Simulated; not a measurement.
Molecular dynamics of Cl₂FGaH₂

input.yaml

```yaml
crystal:
  periodic: [false, false, false]
  atoms:
    - { symbol: Ga, position_ang: [0.013013, -0.27077, -0.077004] }
    - { symbol: H, position_ang: [0.028217, 0.015477, 1.661963] }
    - { symbol: Cl, position_ang: [1.876119, 0.167467, -1.014527] }
    - { symbol: Cl, position_ang: [-1.875647, 0.118292, -0.984375] }
    - { symbol: F, position_ang: [0.045001, -1.940346, 0.888322] }
    - { symbol: H, position_ang: [0.041697, -1.002019, 1.607922] }
basis:
  gaussian: { orbitals: def2-SVP }
hamiltonian:
  xc: hf
md:
  timestep: 0.5
  n_steps: 200
  ensemble: nve
  temperature: 300.0
  initial_velocities: maxwell_boltzmann
  seed: 7420
```

Run as:

```bash
$ dft run input.yaml --threads 1 --pin off --max-ram 2048MiB --backend cpu --events-out ev --progress --plain --runs-dir out
```

It starts at the highest image of a converged band, a first-order saddle point between two minima.

Output, in part (one step line in 3, the closing report, with atoms numbered from 0):

```
md step     0: t =     0.00 fs  T =   300.0 K  F+E_penalty+E_count = -80064.30329965 eV  E_kin = 0.155112 eV  conserved = -80064.14818766 eV  (28 SCF iters)
md step     3: t =     1.50 fs  T =   278.0 K  F+E_penalty+E_count = -80064.29182350 eV  E_kin = 0.143716 eV  conserved = -80064.14810774 eV  (24 SCF iters)
md step     6: t =     3.00 fs  T =   234.1 K  F+E_penalty+E_count = -80064.26899435 eV  E_kin = 0.121056 eV  conserved = -80064.14793816 eV  (25 SCF iters)
md step     9: t =     4.50 fs  T =   210.9 K  F+E_penalty+E_count = -80064.25690317 eV  E_kin = 0.109031 eV  conserved = -80064.14787227 eV  (25 SCF iters)
md step    12: t =     6.00 fs  T =   224.5 K  F+E_penalty+E_count = -80064.26407744 eV  E_kin = 0.116089 eV  conserved = -80064.14798832 eV  (25 SCF iters)
md step    15: t =     7.50 fs  T =   246.5 K  F+E_penalty+E_count = -80064.27560834 eV  E_kin = 0.127463 eV  conserved = -80064.14814487 eV  (25 SCF iters)
md step    18: t =     9.00 fs  T =   238.0 K  F+E_penalty+E_count = -80064.27122826 eV  E_kin = 0.123069 eV  conserved = -80064.14815886 eV  (25 SCF iters)
md step    21: t =    10.50 fs  T =   195.3 K  F+E_penalty+E_count = -80064.24898617 eV  E_kin = 0.100966 eV  conserved = -80064.14802032 eV  (25 SCF iters)
md step    24: t =    12.00 fs  T =   152.7 K  F+E_penalty+E_count = -80064.22682709 eV  E_kin = 0.078942 eV  conserved = -80064.14788491 eV  (25 SCF iters)
md step    27: t =    13.50 fs  T =   144.3 K  F+E_penalty+E_count = -80064.22252461 eV  E_kin = 0.074632 eV  conserved = -80064.14789294 eV  (26 SCF iters)
md step    30: t =    15.00 fs  T =   168.4 K  F+E_penalty+E_count = -80064.23510728 eV  E_kin = 0.087076 eV  conserved = -80064.14803121 eV  (25 SCF iters)
md step    33: t =    16.50 fs  T =   190.3 K  F+E_penalty+E_count = -80064.24654559 eV  E_kin = 0.098398 eV  conserved = -80064.14814785 eV  (24 SCF iters)
md step    36: t =    18.00 fs  T =   181.7 K  F+E_penalty+E_count = -80064.24204787 eV  E_kin = 0.093953 eV  conserved = -80064.14809453 eV  (24 SCF iters)
md step    39: t =    19.50 fs  T =   157.5 K  F+E_penalty+E_count = -80064.22933971 eV  E_kin = 0.081453 eV  conserved = -80064.14788706 eV  (24 SCF iters)
md step    42: t =    21.00 fs  T =   172.1 K  F+E_penalty+E_count = -80064.23667346 eV  E_kin = 0.088984 eV  conserved = -80064.14768911 eV  (23 SCF iters)
md step    45: t =    22.50 fs  T =   279.3 K  F+E_penalty+E_count = -80064.29200847 eV  E_kin = 0.144397 eV  conserved = -80064.14761176 eV  (29 SCF iters)
md step    48: t =    24.00 fs  T =   504.2 K  F+E_penalty+E_count = -80064.40839105 eV  E_kin = 0.260706 eV  conserved = -80064.14768489 eV  (24 SCF iters)
md step    51: t =    25.50 fs  T =   829.5 K  F+E_penalty+E_count = -80064.57707124 eV  E_kin = 0.428891 eV  conserved = -80064.14818034 eV  (24 SCF iters)
md step    54: t =    27.00 fs  T =  1159.1 K  F+E_penalty+E_count = -80064.74770037 eV  E_kin = 0.599309 eV  conserved = -80064.14839154 eV  (24 SCF iters)
md step    57: t =    28.50 fs  T =  1466.2 K  F+E_penalty+E_count = -80064.90638146 eV  E_kin = 0.758071 eV  conserved = -80064.14831057 eV  (24 SCF iters)
md step    60: t =    30.00 fs  T =  1723.3 K  F+E_penalty+E_count = -80065.04016165 eV  E_kin = 0.891041 eV  conserved = -80064.14912101 eV  (23 SCF iters)
md step    63: t =    31.50 fs  T =  1831.6 K  F+E_penalty+E_count = -80065.09513298 eV  E_kin = 0.947030 eV  conserved = -80064.14810345 eV  (23 SCF iters)
md step    66: t =    33.00 fs  T =  2007.1 K  F+E_penalty+E_count = -80065.18605886 eV  E_kin = 1.037733 eV  conserved = -80064.14832597 eV  (23 SCF iters)
md step    69: t =    34.50 fs  T =  2197.3 K  F+E_penalty+E_count = -80065.28533293 eV  E_kin = 1.136086 eV  conserved = -80064.14924717 eV  (23 SCF iters)
md step    72: t =    36.00 fs  T =  2195.9 K  F+E_penalty+E_count = -80065.28344059 eV  E_kin = 1.135388 eV  conserved = -80064.14805268 eV  (33 SCF iters)
md step    75: t =    37.50 fs  T =  2149.0 K  F+E_penalty+E_count = -80065.25981276 eV  E_kin = 1.111126 eV  conserved = -80064.14868687 eV  (33 SCF iters)
md step    78: t =    39.00 fs  T =  2023.1 K  F+E_penalty+E_count = -80065.19408854 eV  E_kin = 1.046017 eV  conserved = -80064.14807146 eV  (32 SCF iters)
md step    81: t =    40.50 fs  T =  1972.6 K  F+E_penalty+E_count = -80065.16758769 eV  E_kin = 1.019898 eV  conserved = -80064.14768998 eV  (33 SCF iters)
md step    84: t =    42.00 fs  T =  2074.9 K  F+E_penalty+E_count = -80065.22160074 eV  E_kin = 1.072786 eV  conserved = -80064.14881505 eV  (36 SCF iters)
md step    87: t =    43.50 fs  T =  2091.9 K  F+E_penalty+E_count = -80065.22963548 eV  E_kin = 1.081572 eV  conserved = -80064.14806367 eV  (36 SCF iters)
md step    90: t =    45.00 fs  T =  2088.7 K  F+E_penalty+E_count = -80065.22855340 eV  E_kin = 1.079961 eV  conserved = -80064.14859191 eV  (35 SCF iters)
md step    93: t =    46.50 fs  T =  2015.8 K  F+E_penalty+E_count = -80065.19053514 eV  E_kin = 1.042249 eV  conserved = -80064.14828638 eV  (33 SCF iters)
md step    96: t =    48.00 fs  T =  1979.2 K  F+E_penalty+E_count = -80065.17070437 eV  E_kin = 1.023305 eV  conserved = -80064.14739946 eV  (33 SCF iters)
md step    99: t =    49.50 fs  T =  2161.7 K  F+E_penalty+E_count = -80065.26639146 eV  E_kin = 1.117689 eV  conserved = -80064.14870202 eV  (33 SCF iters)
md step   102: t =    51.00 fs  T =  2292.1 K  F+E_penalty+E_count = -80065.33348708 eV  E_kin = 1.185102 eV  conserved = -80064.14838522 eV  (33 SCF iters)
md step   105: t =    52.50 fs  T =  2358.1 K  F+E_penalty+E_count = -80065.36763076 eV  E_kin = 1.219215 eV  conserved = -80064.14841575 eV  (33 SCF iters)
md step   108: t =    54.00 fs  T =  2359.9 K  F+E_penalty+E_count = -80065.36880217 eV  E_kin = 1.220170 eV  conserved = -80064.14863203 eV  (33 SCF iters)
md step   111: t =    55.50 fs  T =  2319.6 K  F+E_penalty+E_count = -80065.34692006 eV  E_kin = 1.199332 eV  conserved = -80064.14758850 eV  (34 SCF iters)
md step   114: t =    57.00 fs  T =  2458.2 K  F+E_penalty+E_count = -80065.41947464 eV  E_kin = 1.270987 eV  conserved = -80064.14848742 eV  (35 SCF iters)
md step   117: t =    58.50 fs  T =  2587.4 K  F+E_penalty+E_count = -80065.48627655 eV  E_kin = 1.337778 eV  conserved = -80064.14849884 eV  (32 SCF iters)
md step   120: t =    60.00 fs  T =  2643.2 K  F+E_penalty+E_count = -80065.51502821 eV  E_kin = 1.366634 eV  conserved = -80064.14839412 eV  (32 SCF iters)
md step   123: t =    61.50 fs  T =  2611.1 K  F+E_penalty+E_count = -80065.49905385 eV  E_kin = 1.350041 eV  conserved = -80064.14901313 eV  (33 SCF iters)
md step   126: t =    63.00 fs  T =  2450.1 K  F+E_penalty+E_count = -80065.41444064 eV  E_kin = 1.266778 eV  conserved = -80064.14766287 eV  (33 SCF iters)
md step   129: t =    64.50 fs  T =  2438.1 K  F+E_penalty+E_count = -80065.40898019 eV  E_kin = 1.260594 eV  conserved = -80064.14838576 eV  (31 SCF iters)
md step   132: t =    66.00 fs  T =  2425.0 K  F+E_penalty+E_count = -80065.40259389 eV  E_kin = 1.253818 eV  conserved = -80064.14877622 eV  (32 SCF iters)
md step   135: t =    67.50 fs  T =  2302.3 K  F+E_penalty+E_count = -80065.33845951 eV  E_kin = 1.190401 eV  conserved = -80064.14805826 eV  (33 SCF iters)
md step   138: t =    69.00 fs  T =  2155.1 K  F+E_penalty+E_count = -80065.26306862 eV  E_kin = 1.114282 eV  conserved = -80064.14878626 eV  (32 SCF iters)
md step   141: t =    70.50 fs  T =  1930.9 K  F+E_penalty+E_count = -80065.14588471 eV  E_kin = 0.998332 eV  conserved = -80064.14755251 eV  (33 SCF iters)
md step   144: t =    72.00 fs  T =  1873.1 K  F+E_penalty+E_count = -80065.11664653 eV  E_kin = 0.968467 eV  conserved = -80064.14817967 eV  (33 SCF iters)
md step   147: t =    73.50 fs  T =  1858.0 K  F+E_penalty+E_count = -80065.10927310 eV  E_kin = 0.960644 eV  conserved = -80064.14862948 eV  (34 SCF iters)
md step   150: t =    75.00 fs  T =  1793.7 K  F+E_penalty+E_count = -80065.07539363 eV  E_kin = 0.927440 eV  conserved = -80064.14795392 eV  (34 SCF iters)
md step   153: t =    76.50 fs  T =  1746.6 K  F+E_penalty+E_count = -80065.05206808 eV  E_kin = 0.903058 eV  conserved = -80064.14900999 eV  (33 SCF iters)
md step   156: t =    78.00 fs  T =  1587.1 K  F+E_penalty+E_count = -80064.96811929 eV  E_kin = 0.820616 eV  conserved = -80064.14750336 eV  (33 SCF iters)
md step   159: t =    79.50 fs  T =  1594.1 K  F+E_penalty+E_count = -80064.97228468 eV  E_kin = 0.824212 eV  conserved = -80064.14807268 eV  (33 SCF iters)
md step   162: t =    81.00 fs  T =  1666.5 K  F+E_penalty+E_count = -80065.01034674 eV  E_kin = 0.861669 eV  conserved = -80064.14867744 eV  (33 SCF iters)
md step   165: t =    82.50 fs  T =  1697.8 K  F+E_penalty+E_count = -80065.02587728 eV  E_kin = 0.877820 eV  conserved = -80064.14805749 eV  (33 SCF iters)
md step   168: t =    84.00 fs  T =  1743.6 K  F+E_penalty+E_count = -80065.05049594 eV  E_kin = 0.901529 eV  conserved = -80064.14896657 eV  (33 SCF iters)
md step   171: t =    85.50 fs  T =  1677.4 K  F+E_penalty+E_count = -80065.01485228 eV  E_kin = 0.867285 eV  conserved = -80064.14756714 eV  (26 SCF iters)
md step   174: t =    87.00 fs  T =  1747.1 K  F+E_penalty+E_count = -80065.05150788 eV  E_kin = 0.903296 eV  conserved = -80064.14821231 eV  (28 SCF iters)
md step   177: t =    88.50 fs  T =  1847.9 K  F+E_penalty+E_count = -80065.10378926 eV  E_kin = 0.955423 eV  conserved = -80064.14836601 eV  (33 SCF iters)
md step   180: t =    90.00 fs  T =  1959.7 K  F+E_penalty+E_count = -80065.16129883 eV  E_kin = 1.013266 eV  conserved = -80064.14803260 eV  (33 SCF iters)
md step   183: t =    91.50 fs  T =  2093.5 K  F+E_penalty+E_count = -80065.23155637 eV  E_kin = 1.082438 eV  conserved = -80064.14911851 eV  (33 SCF iters)
md step   186: t =    93.00 fs  T =  2070.2 K  F+E_penalty+E_count = -80065.21808253 eV  E_kin = 1.070356 eV  conserved = -80064.14772657 eV  (33 SCF iters)
md step   189: t =    94.50 fs  T =  2136.6 K  F+E_penalty+E_count = -80065.25300334 eV  E_kin = 1.104730 eV  conserved = -80064.14827342 eV  (35 SCF iters)
md step   192: t =    96.00 fs  T =  2202.3 K  F+E_penalty+E_count = -80065.28717704 eV  E_kin = 1.138692 eV  conserved = -80064.14848477 eV  (34 SCF iters)
md step   195: t =    97.50 fs  T =  2229.1 K  F+E_penalty+E_count = -80065.30080480 eV  E_kin = 1.152552 eV  conserved = -80064.14825327 eV  (33 SCF iters)
md step   198: t =    99.00 fs  T =  2221.2 K  F+E_penalty+E_count = -80065.29749112 eV  E_kin = 1.148424 eV  conserved = -80064.14906703 eV  (33 SCF iters)
md step   200: t =   100.00 fs  T =  2116.3 K  F+E_penalty+E_count = -80065.24226511 eV  E_kin = 1.094217 eV  conserved = -80064.14804835 eV  (34 SCF iters)
Total energy: -80065.24226511 eV, -2942.3433830723 hartree
Atom 0 at    -0.005041     0.414019     0.044214 Å, force     0.167275     0.522373     0.389594 eV/Å
Atom 1 at    -0.066919     1.328364     1.376135 Å, force     0.154602    -0.715176    -0.858885 eV/Å
Atom 2 at     1.733719    -0.166728    -1.121196 Å, force    -0.011750     0.083740     0.445529 eV/Å
Atom 3 at    -1.715985    -0.206450    -1.079266 Å, force    -0.348668    -0.031183     0.103800 eV/Å
Atom 4 at     0.065413    -3.177755     0.917576 Å, force     0.662393     0.207987    -1.736419 eV/Å
Atom 5 at     0.393795    -3.185371     0.046360 Å, force    -0.623852    -0.067741     1.656381 eV/Å
Dipole moment:     0.129168     0.188685     0.120983 e Å
```

All steps were run. The conserved energy stayed within 0.18 meV per atom of its start (net change 0.023 meV per atom), so the integration is sound. The kinetic energy rose, since the run started high on the potential surface and went downhill. It ends in pieces (Cl2GaH + FH), so much of that is their flight and rotation, not heat. A run of 0.1 ps of so small a system gives no equilibrium averages. The orbitals stay closed-shell, which can raise the energy where a bond breaks towards radicals; this wasn't checked here.

Between its relaxed ends the band would form Ga1–F5, H2–H6 and break Ga1–H2, F5–H6. These pairs go: Ga1–F5 1.93 → 3.70 Å, H2–H6 1.02 → 4.73 Å, Ga1–H2 1.76 → 1.62 Å, F5–H6 1.18 → 0.93 Å. In the last frame they stand as before the step (other bonds may differ from the relaxed reactants and products). Also parted: Ga1–H6 1.84 → 3.62 Å. It ends as Cl2GaH + FH. Pairs count as bonded within 1.25 times the sum of covalent radii (0.12 Å more for H–H).

Last frame:

```xyz
6
Properties=species:S:1:pos:R:3
Ga -0.005 0.414 0.044
H -0.067 1.328 1.376
Cl 1.734 -0.167 -1.121
Cl -1.716 -0.206 -1.079
F 0.065 -3.178 0.918
H 0.394 -3.185 0.046
```

Time of the run: 6.9 min on 1 thread of Arm Neoverse V1, on a shared host, peak memory 0.19 GiB.
